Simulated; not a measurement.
Input:

Input:
```yaml
crystal:
  periodic: [false, false, false]
  atoms:
    - {symbol: Tl, position_ang: [-0.00000000, -0.00000000, -1.13760339]}
    - {symbol: I, position_ang: [0.00000000, 0.00000000, 1.73860141]}
basis:
  gaussian:
    orbitals: def2-SVPD
magnetization: {spin_polarized: true, initial_magnetization: 2}
correlation: {method: ccsd_t, electrons: outside_noble_gas}
```

Task: Which total energy does the run end on?

Result: -468.28963 Eh (CCSD(T)/def2-SVPD, unrestricted reference) for triplet TlI, an excited state; the molecule's ground state is a closed-shell singlet. The basis has 67 functions.
